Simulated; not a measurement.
The gradient vanishes at this geometry of [Ga(Me)Cl]+ (point group C3v).

```xyz
6

Ga     0.1359    -0.8402     0.7063
C     -0.1004     0.6213    -0.5224
H     -0.9511     1.2188    -0.1673
H     -0.3003     0.1923    -1.5138
H      0.8278     1.2088    -0.5216
Cl     0.3882    -2.4011     2.0189
```
Charge +1, spin multiplicity 1.

### Question
Is this stationary point a minimum or a saddle point for PBE/def2-TZVP, unrestricted? Give the evidence from the Hessian.

### Answer
Minimum. Harmonic wavenumbers (cm⁻¹): 118, 118, 440, 615, 783, 783 (the lowest ones). No other multiplicity that converged ends lower. At this point <S²> = 0.00.
